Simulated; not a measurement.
Reaction (ligand exchange at the Si–N bond): `N[SiH2][AlH2]` + CH₃OH → `CO[SiH2][AlH2]` + NH₃

Isolated molecules relaxed with PBE0-D4/def2-TZVP; ΔE leaves out vibrations. CCSD(T)/CBS is the MP2 limit (def2-TZVPP, def2-QZVPP) plus CCSD(T) − MP2 in def2-TZVPP, frozen cores. This one scheme is used for every species. Functionals use def2-TZVPP. B3LYP here is the variant with VWN-RPA as its local correlation; programs differ in this. HSE06 is defined as in plane-wave codes. Each species was taken in one conformer, which may not be the lowest.

**Question.** Is it downhill or uphill in electronic energy at CCSD(T)/CBS, and by how much? (Estimate.)

**Answer.** The program gave: Downhill: ΔE = -10.9 kcal/mol.

**Question.** What do these levels give: HSE06-D4, CAM-B3LYP-D4, ωB97X-V, r2SCAN, B3LYP, HF/def2-QZVPP? (An estimate is asked.)

**Answer.** Computed: HSE06-D4 -9.8, CAM-B3LYP-D4 -11.3, ωB97X-V -10.8, r2SCAN -10.7, B3LYP -10.7, HF/def2-QZVPP -11.6 kcal/mol.

Largest T1 diagnostic among the species: 0.012.

Leaving LDA and LC-ωPBE aside and taking each functional with its dispersion term where it has one, the values, not all of them listed here, spread over 1.8 kcal/mol, from B97M-V to HSE06-D4. At CCSD(T), def2-SVP lies +0.8 kcal/mol from the extrapolated value and def2-TZVPP −0.2 kcal/mol.

Wall-clock times of runs on species here (4 to 11 atoms): CCSD(T)/def2-SVP single point (4 runs), 0.51 to 4.5 s each; PBE0-D4/def2-TZVP vibrational analysis (4 runs), 7.5 s to 3.5 min each. They ran on 2 threads of various AMD EPYC and Arm Neoverse processors (where recorded). Some hosts were shared, and the program was a development build.
